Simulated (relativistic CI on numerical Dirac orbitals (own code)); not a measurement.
## Energy levels of U XXXVII

These numbers are calculated, not measured: Dirac-Coulomb-Breit CI, orbitals from a KLI potential per configuration, a model potential for QED, unscaled Slater integrals (own radial code, finite nucleus).

Configurations in the expansion (outside the closed core [Ar] 3d10): 4s2 4p6 4d10 4f10, 4s2 4p6 4d9 4f11, 4s2 4p6 4d10 4f9 5s, 4s2 4p6 4d8 4f12, 4s2 4p6 4d10 4f8 5s2, 4s2 4p6 4d10 4f9 5p, 4s2 4p5 4d10 4f11, 4s2 4p6 4d10 4f8 5s 5p, 4s2 4p6 4d9 4f10 5s, 4s 4p6 4d10 4f11, 4s2 4p4 4d10 4f12, 4s2 4p6 4d10 4f9 6s, 4p6 4d10 4f12, 4s 4p6 4d9 4f12, 4s 4p5 4d10 4f12, 4p6 4d10 4f11 5s. Levels of other configurations are missing.

```
No.      Configuration  Term   J   E (eV)   %  Landé g
 41  4s2 4p6 4d10 4f10    3H   5  29.8571  52    1.046
 42  4s2 4p6 4d10 4f10    3G   3  30.2192  34    1.019
 43  4s2 4p6 4d10 4f10    3P   1  30.6692  38    1.083
 44  4s2 4p6 4d10 4f10    5S   2  30.7899  27    1.195
 45  4s2 4p6 4d10 4f10    5G   4  30.9394  55    1.179
 46  4s2 4p6 4d10 4f10    3G   4  31.6942  31    1.152
 47  4s2 4p6 4d10 4f10    3M   9  31.7255  81    1.024
 48  4s2 4p6 4d10 4f10    3P   0  31.8536  74         
 49  4s2 4p6 4d10 4f10    3K   6  32.1371  50    0.994
 50  4s2 4p6 4d10 4f10    3F   2  33.6816  37    0.921
 51  4s2 4p6 4d10 4f10    5D   3  33.6976  45    1.222
 52  4s2 4p6 4d10 4f10    3K   7  34.2717  48    0.979
 53  4s2 4p6 4d10 4f10    3I   5  34.2805  43    0.987
 54  4s2 4p6 4d10 4f10    1L   8  34.3225  41    1.047
 55  4s2 4p6 4d10 4f10    3F   4  35.3015  38    1.051
 56  4s2 4p6 4d10 4f10    3I   6  35.5199  63    1.058
 57  4s2 4p6 4d10 4f10    3H   5  36.3867  45    1.062
 58  4s2 4p6 4d10 4f10    3G   3  36.6258  45    0.963
 59  4s2 4p6 4d10 4f10    1I   6  36.9565  50    1.018
 60  4s2 4p6 4d10 4f10    3H   4  37.1367  28    1.032
 61  4s2 4p6 4d10 4f10    5D   2  37.3278  44    1.338
 62  4s2 4p6 4d10 4f10    1N  10  38.0014  88    1.007
 63  4s2 4p6 4d10 4f10    3D   2  38.2820  39    1.026
 64  4s2 4p6 4d10 4f10    3F   3  38.6893  54    0.995
 65  4s2 4p6 4d10 4f10    1L   8  39.1850  41    1.002
 66  4s2 4p6 4d10 4f10    3H   5  39.4267  50    1.045
 67  4s2 4p6 4d10 4f10    3K   6  39.6003  53    0.999
 68  4s2 4p6 4d10 4f10    3H   4  39.8819  41    0.934
 69  4s2 4p6 4d10 4f10    3D   1  40.1571  61    0.821
 70  4s2 4p6 4d10 4f10    3G   5  41.3768  54    1.116
```

Energies count from the lowest computed level.

The mean weight of the leading LS term, summed over parents, in these 30 levels is 48 %, and that of the leading jj configuration (from the same eigenvectors) 75 %, so the LS labels are nominal.

At this charge energies of transitions that change n are usually good to better than 1 %, and those within a shell (Δn = 0) to a few per cent. Terms inside the open d or f shell come out too wide with unscaled integrals, by 10 to 20 % near the neutral atom and by less at high charge.

LS names give the leading component of a level, which can be under half, so a name can repeat, a term be missing and a line seem to break the LS rules.

Time and hardware: the run behind this needed 20 s on one thread (processor not recorded).
